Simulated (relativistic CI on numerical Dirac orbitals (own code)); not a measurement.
## Fl XC: sensitivity of the levels to the model

Base calculation: Dirac-Coulomb-Breit CI, KLI orbitals optimised for each configuration, model QED, unscaled Slater integrals.

Configurations in the expansion (outside the closed core [Ne]): 3s2.3p6.3d7, 3s2.3p5.3d8, 3s2.3p4.3d9, 3s.3p6.3d8, 3p6.3d9, 3s2.3p6.3d6.4s, 3s.3p5.3d9, 3s2.3p6.3d6.4p, 3s2.3p6.3d6.4d, 3s2.3p4.3d8.4s, 3s2.3p5.3d7.4s, 3s2.3p6.3d6.4f, 3s2.3p6.3d5.4s2, 3s2.3p4.3d8.4p, 3s2.3p5.3d7.4p, 3s2.3p6.3d6.5s. Levels of other configurations are missing.

The lowest level and the first level of each name with at least 55 % of one term (blank where a level has no safe partner in the second run):

```
               Level  Base (eV)  Shift (eV)
  3s2.3p6.3d7 4F_9/2       0.00        0.00
  3s2.3p6.3d7 4F_7/2     524.22        0.00
 3s2.3p6.3d7 2H_11/2     544.89        0.00
  3s2.3p6.3d7 2F_7/2     562.38        0.00
  3s2.3p6.3d7 2F_5/2     568.85        0.00
  3s2.3p6.3d7 2D_3/2     604.47        0.00
  3s2.3p6.3d7 4F_5/2    1059.38        0.00
3s2.3p5.3d8 4G°_11/2    1142.22       +0.40
 3s2.3p5.3d8 4F°_9/2    1174.44       +0.40
 3s2.3p5.3d8 2P°_1/2    1198.82       +0.40
 3s2.3p5.3d8 2P°_3/2    1226.61       +0.40
 3s2.3p5.3d8 4G°_9/2    1678.06       +0.40
3s2.3p5.3d8 2H°_11/2    1709.30       +0.40
 3s2.3p5.3d8 2G°_9/2    1746.73       +0.40
```

At this charge energies of transitions that change n are usually good to better than 1 %, and those within a shell (Δn = 0) to a few per cent.

(1) One thing was changed in a second run, which moved the levels as shown. Which?
A. P86 correlation estimate
B. QED terms removed
C. Breit term removed
D. configuration mixing switched off

Results:

(1) A. P86 correlation estimate. A correlation estimate moves all levels of a configuration together before mixing; mixed levels move by a weighted share.

LS names give the leading component of a level, which can be under half, so a name can repeat, a term be missing and a line seem to break the LS rules.

Time and hardware: of two timed runs behind this, the shorter needed 1.1 s of wall time and the longer 1.2 s, on one thread (processor not recorded).
